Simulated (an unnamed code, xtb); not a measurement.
One start relaxed at several levels (xtb for GFN2-xTB, else the unnamed code in def2-TZVP; the unnamed code runs restricted): CH12Si4 (intended: SMILES C[Si]([SiH3])([SiH3])[SiH3]), positions of C1 and Si4 exchanged.

```xyz
17

C      0.7379    -2.0541     0.2411
Si     0.0489     0.0611     0.0781
Si    -2.1646     0.1389     0.3419
Si     0.8732     1.0914     1.3971
Si     0.5811     0.8581    -1.9359
H      0.6066     0.6927     2.3974
H      1.9736     1.0507     1.2633
H      0.5285     2.1425     1.3135
H     -2.8049    -0.6754    -0.7014
H     -2.5137    -0.3911     1.6680
H     -2.6173     1.5332     0.2294
H      0.3820    -2.5790     1.5674
H      2.1964    -2.1038     0.0623
H      0.0833    -2.8575    -0.8018
H      2.0399     0.8014    -2.1096
H      0.1219     2.2506    -2.0429
H     -0.0728     0.0402    -2.9678
```
Charge 0, spin multiplicity 1.

Bonds are judged by distance (1.2 times the sum of covalent radii, 1.32 for bridging hydrogen, 1.5 where pieces are held stiffly; atoms across a flat four-ring of two O, N, S or halogen bridges, and doubly bridged s-block atoms, are not joined).

```csv
level,first stationary point,lowering from it (kcal/mol),final structure,point group,C–Si bonds (Å),Si–Si bonds (Å),C–H bonds (Å),lowest mode (cm⁻¹),"rough cost (core-s, shared machine)"
GFN2-xTB,minimum,0.0,same bonds,Cs,1.923,2.340,1.087,37,-
PBE,minimum,0.0,same bonds,C3v,1.904,2.353,1.099,72,700
PBE0,minimum,0.0,same bonds,C3v,1.892,2.344,1.092,72,2000
```
